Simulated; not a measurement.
Reactions of `O[SiH2]B(F)Cl`.

Calculated with an electronic-structure code (gas phase, PBE0-D4/def2-TZVP geometries, no zero-point term in ΔE). CBS: MP2 limit from def2 TZ/QZ plus the TZ coupled-cluster correction, frozen cores. This one scheme is used for every species. For Se outer-core shells are correlated without core-valence functions, which leaves a few kJ/mol of doubt a bond. Scalar relativity is left out up to krypton. One conformer a species, not always the lowest.

```json
{"reaction": "`O[SiH2]B(F)Cl` + `F[SiH2][SiH2]F` → `O[SiH2][SiH2][SiH2]F` + `FB(F)Cl`", "CCSD(T)/CBS(def2) (eV)": "?"}
{"reaction": "`O[SiH2]B(F)Cl` + `N=C=O` → `O=C=NB(F)Cl` + `O[SiH3]`", "CCSD(T)/CBS(def2) (eV)": "-1.23"}
{"reaction": "`O[SiH2]B(F)Cl` + `CC(=N)[SeH]` → `CB(F)[SiH2]O` + `N=C(Cl)[SeH]`", "CCSD(T)/CBS(def2) (eV)": "?"}
{"reaction": "`O[SiH2]B(F)Cl` + `CCOC(F)(F)F` → `FB(Cl)OC(F)(F)F` + `CC[SiH2]O`", "CCSD(T)/CBS(def2) (eV)": "-1.95"}
{"reaction": "`O[SiH2]B(F)Cl` + `FC(F)Cl` → `O[SiH2]B(F)F` + `FC(Cl)Cl`", "CCSD(T)/CBS(def2) (eV)": "-0.44"}
{"reaction": "`O[SiH2]B(F)Cl` + `C[B-]1(F)OC(C(F)(F)F)=CC(C(F)(F)F)=[O+]1` → `F[B-]1(Cl)OC(C(F)(F)F)=CC(C(F)(F)F)=[O+]1` + `CB(F)[SiH2]O`", "CCSD(T)/CBS(def2) (eV)": "0.23"}
```

(1) Fill in the missing values. (An estimate is asked.)

Largest T1 diagnostic: 0.018, for `N=C=O`.

## Answers

(1) The calculation gave: `O[SiH2]B(F)Cl` + `F[SiH2][SiH2]F` → `O[SiH2][SiH2][SiH2]F` + `FB(F)Cl`: -0.47 eV; `O[SiH2]B(F)Cl` + `CC(=N)[SeH]` → `CB(F)[SiH2]O` + `N=C(Cl)[SeH]`: +1.35 eV.

Wall times of runs on species here (4 to 20 atoms): PBE0-D4/def2-TZVP relaxation (18 runs), 6 s to 1.9 min each on 2 to 11 threads, plus one NVIDIA H100 GPU for 4 of the runs; PBE0-D4/def2-TZVP vibrational analysis (13 runs), 16 s to 3.2 min each on 2 to 4 threads, plus one NVIDIA H100 GPU for 2 of the runs. They ran on various AMD EPYC, Arm Neoverse and Intel Xeon processors (where recorded). Some hosts and some GPUs were shared, so the times are rough. The program was a development build.
